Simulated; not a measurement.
Question: The mean radii <r> (bohr) of the occupied orbitals of an atom or ion are listed with their occupations. All-electron calculation, scalar-relativistic Kohn-Sham, r2SCAN, spin-polarised, spherical densities, finite nucleus; meta-GGA in the generalised Kohn-Sham scheme; Fermi nuclear charge, rms radius of each element as measured or else 0.836 A^(1/3) + 0.57 fm. Program: a radial shooting solver on a logarithmic mesh with Libxc functionals.

orbital  occ.      <r>
1s down     1  0.01161
1s up       1  0.01161
2s up       1  0.04869
2s down     1  0.04869
2p up       3  0.04692
2p down     3  0.04691
3s up       1   0.1260
3s down     1   0.1260
3p up       3   0.1327
3p down     3   0.1327
3d up       5   0.1216
3d down     5   0.1216
4s up       1   0.2693
4s down     1   0.2694
4p up       3   0.2942
4p down     3   0.2943
4d up       5   0.3033
4d down     5   0.3033
4f up       7   0.2908
4f down     7   0.2907
5s up       1   0.5309
5s down     1   0.5302
5p up       3   0.5891
5p down     3   0.5887
5d up       5   0.6427
5d down     3   0.6428

Name the element and its charge. Open shells, if any, are filled with parallel spins first.

Answer: Z = 102, nobelium, charge +26: No26+ in [Xe] 4f14 5d8. The 1s radius gives Z: for a bare nucleus <r> = (2 gamma + 1)/(2Z) with gamma = sqrt(1 - (Z/c)^2), 0.01145 bohr for Z = 102, and screening makes it slightly larger (0.01161 here). The occupations add up to 76, and the charge is Z minus that.

The calculation behind this needed 0.28 s of wall time on one thread (processor not recorded).
